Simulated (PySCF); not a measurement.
**Correlation energy of Po²⁺ (polonium, charge +2)**

[Xe] 4f14 5d10 6s1 6p2 7s1, high-spin 5P determinant (an excited configuration). Computed with PySCF 2.14 in aug-cc-pwCVTZ-PP with ECP60MDF, with scalar relativity through the core potential. Frozen: 5s2 5p6 5d10; 4 electrons correlated.

```json
{"level": "CCSD", "correlation energy (mhartree)": "-20.76"}
{"level": "(T)", "correlation energy (mhartree)": "-0.27"}
{"level": "CCSD(T)", "correlation energy (mhartree)": "-21.03"}
```

Diagnostics: T1 = 0.010, D1 = 0.0292, largest double amplitude 0.038.

Problem. Is a single reference adequate?

Solution. Yes, within this model without spin-orbit coupling: T1 lies below 0.03 and no double amplitude reaches 0.07.

Spin-orbit coupling is strong in this species, so the high-spin LS determinant is a model state.
